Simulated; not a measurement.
Born–Oppenheimer molecular dynamics of GaH4NO (7 atoms, charge 0, multiplicity 1). It starts at the highest image of a converged band. Of that band: Neighbouring images differ by up to 1.9 eV, so the band resolves the path poorly. A vibrational analysis at the climbing image gives one clearly imaginary mode, 1283i cm⁻¹: a first-order saddle point.

All numbers below come from RKS B3LYP-D4/def2-SVP.

```json
{
  "ensemble": "NVE (velocity Verlet)",
  "time step": "0.5 fs",
  "steps asked": "200",
  "starting velocities drawn for": "100 K",
  "seed": "8361"
}
```

First frame:

```xyz
7
Properties=species:S:1:pos:R:3
Ga -0.344 -0.219 0.630
H 1.042 -0.403 1.456
O 1.556 0.185 0.173
H 2.034 -0.458 -0.381
N -1.411 -0.167 -0.853
H -2.426 -0.216 -0.822
H -1.090 0.325 -1.684
```

(1) How far do the bonds stretch over the last three quarters of this one trajectory? (Pairs bonded in most of those frames.)

## Answers

(1) 
```json
{"bond": "Ga1–N5", "mean (Å)": "1.909", "spread (Å)": "0.038", "shortest": "1.85", "longest": "1.96"}
{"bond": "H2–O3", "mean (Å)": "1.022", "spread (Å)": "0.119", "shortest": "0.83", "longest": "1.18"}
{"bond": "O3–H4", "mean (Å)": "0.973", "spread (Å)": "0.025", "shortest": "0.93", "longest": "1.01"}
{"bond": "N5–H6", "mean (Å)": "1.024", "spread (Å)": "0.008", "shortest": "1.01", "longest": "1.04"}
{"bond": "N5–H7", "mean (Å)": "1.023", "spread (Å)": "0.009", "shortest": "1.01", "longest": "1.04"}
```

Pairs bonded in part of these frames only: Ga1–O3 5 %.

Mean temperature of the second half: 1708 K. The conserved energy stayed within 2.6 meV per atom of its start (net change 0.36 meV per atom), so the integration is sound. The kinetic energy rose, since the run started high on the potential surface and went downhill. It ends in pieces (GaH2N + H2O), so much of that is their flight and rotation, not heat. A run of 0.1 ps of so small a system gives no equilibrium averages. The orbitals stay closed-shell, which can raise the energy where a bond breaks towards radicals; this wasn't checked here.

Run time: 8.8 min on 1 thread of Intel(R) Xeon(R) Platinum 8488C (Sapphire Rapids), with other jobs on the host, peak memory 0.17 GiB.
